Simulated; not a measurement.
All-electron atom: Hs+ in [Rn] 5f14 6d4.75 7s2 7d0.25 (fractional occupations, a model configuration).

Calculated with a radial shooting solver on a logarithmic mesh with Libxc functionals: Dirac Kohn-Sham, AM05, spin-unpolarised, spherical densities, point nucleus; open shells fill j = l - 1/2 first.

Energy parts (Ry):
part                        energy
total                  -85890.1188
kinetic                119921.9656
electron-nucleus      -235443.5644
Hartree                 30900.7793
exchange-correlation    -1269.2994

Orbitals (lengths in bohr, moments of r in powers of bohr; <r^-3> diverges for s and p1/2; r(90%) holds 90 % of the orbital's charge):
orbital  occ.  eigenvalue (Ry)  r(90%)  <r^-3>   <1/r>      <r^2>  small-component weight
1s1/2       2        -12817.39  0.0198       -   173.7  0.0001583                1.90e-01
2s1/2       2        -2559.262  0.0692       -   45.81   0.002269                4.63e-02
2p1/2       2        -2476.702  0.0589       -   45.47   0.001495                4.64e-02
2p3/2       4        -1825.776  0.0759   64290   27.51   0.002648                3.59e-02
3s1/2       2        -678.3099   0.169       -   16.12    0.01493                1.62e-02
3p1/2       2        -641.5737   0.161       -   15.94    0.01318                1.61e-02
3p3/2       4        -485.4302   0.193   17160   11.15    0.01918                1.30e-02
3d3/2       4        -432.5982   0.171    3102   11.06    0.01409                1.29e-02
3d5/2       6        -404.8186   0.179    2131   10.30    0.01562                1.22e-02
4s1/2       2        -189.7237   0.350       -   6.857    0.06746                6.23e-03
4p1/2       2        -172.6074   0.349       -   6.717    0.06605                6.12e-03
4p3/2       4        -128.7695   0.407    4934   5.081    0.09068                4.91e-03
4d3/2       4        -103.3892   0.405   867.0   4.915    0.08668                4.68e-03
4d5/2       6        -96.07513   0.421   575.1   4.645    0.09380                4.43e-03
4f5/2       6        -62.65942   0.405   154.4   4.426    0.08156                4.08e-03
4f7/2       8        -60.54124   0.413   140.9   4.325    0.08472                3.97e-03
5s1/2       2        -47.63526   0.685       -   3.149     0.2651                2.30e-03
5p1/2       2        -40.28323   0.706       -   3.024     0.2784                2.18e-03
5p3/2       4        -28.07946   0.826    1364   2.388     0.3812                1.70e-03
5d3/2       4        -17.74168   0.900   212.7   2.179     0.4398                1.46e-03
5d5/2       6        -15.99092   0.939   137.8   2.066     0.4783                1.36e-03
6s1/2       2         -8.49424    1.45       -   1.356      1.171                6.29e-04
6p1/2       2         -6.04783    1.59       -   1.232      1.383                5.33e-04
5f5/2       6         -4.07166    1.21   25.07   1.648     0.7408                9.12e-04
6p3/2       4         -3.78270    1.95   234.5  0.9599      2.076                3.57e-04
5f7/2       8         -3.74140    1.25   22.33   1.603     0.7812                8.72e-04
7s1/2       2         -1.22495    3.71       -  0.4957      7.424                9.74e-05
6d3/2       4         -1.20536    2.83   20.23  0.6875      4.058                1.83e-04
6d5/2    0.75         -1.04659    3.05   12.10  0.6380      4.677                1.58e-04
7d3/2    0.25         -0.21253    10.8  0.9101  0.1670      61.00                1.09e-05
7d5/2       0         -0.20507    11.2  0.5996  0.1599      66.10                1.03e-05

The highest occupied level is 7d3/2 at -2.892 eV. Summed over all electrons, <r^2> = 84.19 bohr^2, which gives a Langevin (diamagnetic) susceptibility term of -66.7 x 10^-6 cm^3/mol.

Run time: the calculation behind this took 0.33 s of wall time on one thread (processor not recorded).
